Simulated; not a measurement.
Reactions of CH6BClOSi (`BOC[SiH2]Cl`).

Computed with an electronic-structure code on PBE0-D4/def2-TZVP structures; ΔE is electronic, products minus reactants. CBS: MP2 limit from def2 TZ/QZ plus the TZ coupled-cluster correction, frozen cores. This one scheme is used for every species. DFT in def2-TZVPP. For Br, Ge, Mg outer-core shells are correlated without core-valence functions, which leaves a few kJ/mol of doubt a bond. Scalar relativity is left out up to krypton. Each species was taken in one conformer, which may not be the lowest. Close contacts that the SMILES don't draw, and that count in the energies: Cl···Al 2.56 Å in `C[CH]([AlH2])[SiH2]Cl`.

| reaction | CCSD(T)/CBS(def2) (kJ/mol) |
| --- | --- |
| `BOC[SiH2]Cl` + `O=C=NBF` → `BOC[SiH3]` + `O=C=NB(F)Cl` | 23 |
| `BOC[SiH2]Cl` + `C[Si](C)(F)Br` → `BOC[SiH2]C` + `C[Si](F)(Cl)Br` | ? |
| `BOC[SiH2]Cl` + `CN[SiH2]Cl` → `CN([SiH2]Cl)[SiH2]Cl` + `BOC` | -81 |
| `BOC[SiH2]Cl` + `C[N]([GeH3])[SiH](O)F` → `CN([SiH2]Cl)[SiH](O)F` + `BO[CH2][GeH3]` | -43 |
| `BOC[SiH2]Cl` + `N=C(O)Cl` → `BOC(=N)Cl` + `OC[SiH2]Cl` | 46 |
| `BOC[SiH2]Cl` → `BOC` + `[SiH]Cl` | 183 |
| `BOC[SiH2]Cl` + `[NH2][ZnH]` → `[BH2][Zn][NH2]` + `OC[SiH2]Cl` | ? |
| `BOC[SiH2]Cl` + `C[CH](F)[AlH2]` → `C[CH]([AlH2])[SiH2]Cl` + `BOCF` | -89 |
| `BOC[SiH2]Cl` + H₂ → `BOC` + `[SiH3]Cl` | ? |
| `BOC[SiH2]Cl` + `C[CH2][Mg][Br]` → `BOC[SiH2]Br` + `C[CH2][Mg][Cl]` | 9 |

Fill in the missing values. (Estimate.)

Computed: `BOC[SiH2]Cl` + `C[Si](C)(F)Br` → `BOC[SiH2]C` + `C[Si](F)(Cl)Br`: +6.8 kJ/mol; `BOC[SiH2]Cl` + `[NH2][ZnH]` → `[BH2][Zn][NH2]` + `OC[SiH2]Cl`: +164.6 kJ/mol; `BOC[SiH2]Cl` + H₂ → `BOC` + `[SiH3]Cl`: -31.3 kJ/mol.

Largest T1 diagnostic: 0.016, for `O=C=NBF`.

Wall times of runs on species here (2 to 14 atoms): PBE0-D4/def2-TZVPP single point (27 runs), 0.05 to 12 s each on 2 to 4 threads, plus one NVIDIA H100 GPU for 3 of the runs; CCSD(T)/def2-TZVPP single point (25 runs), 0.1 s to 7.7 min each on 2 to 4 threads, plus one NVIDIA H100 GPU for 5 of the runs. They ran on various AMD EPYC, Arm Neoverse and Intel Xeon processors (where recorded). Some hosts and some GPUs were shared with other jobs. The program was a development build.
